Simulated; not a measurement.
Task: These are the eigenvalues of the occupied orbitals of an atom or ion with whole-number occupations (hartree). Calculated with a radial shooting solver on a logarithmic mesh with Libxc functionals: Dirac Kohn-Sham, BLYP, spin-unpolarised, spherical densities, point nucleus.

| orbital | eigenvalue |
|---|---|
| 1s1/2 | -4606.875 |
| 2s1/2 | -871.2764 |
| 2p1/2 | -840.7192 |
| 2p3/2 | -675.3419 |
| 3s1/2 | -222.4787 |
| 3p1/2 | -208.6466 |
| 3p3/2 | -170.2151 |
| 3d3/2 | -148.7075 |
| 3d5/2 | -141.0616 |
| 4s1/2 | -58.03967 |
| 4p1/2 | -51.76053 |
| 4p3/2 | -41.57791 |
| 4d3/2 | -31.70234 |
| 4d5/2 | -29.85205 |
| 4f5/2 | -16.85140 |
| 4f7/2 | -16.35599 |
| 5s1/2 | -13.38221 |
| 5p1/2 | -10.88861 |
| 5p3/2 | -8.38373 |
| 5d3/2 | -4.75638 |
| 5d5/2 | -4.38458 |
| 6s1/2 | -2.34413 |
| 6p1/2 | -1.62507 |
| 6p3/2 | -1.23478 |
| 5f5/2 | -0.59097 |
| 5f7/2 | -0.54852 |

Which element is it, and in what charge state? The configuration may be excited. Open shells, if any, fill j = l - 1/2 first.

Result: Z = 95, americium, charge +2: Am2+ in [Rn] 5f7. The list shows which subshells hold electrons but not how many an open one holds; the 1s level, -4606.9 hartree, gives Z - s = 96.0 by -(Z - s)^2/2, which with screening and relativity narrows Z to a few neighbours, and the depths of the outer levels then fix element, charge and occupations together.

The run behind this took 0.21 s of wall time on one thread (processor not recorded).
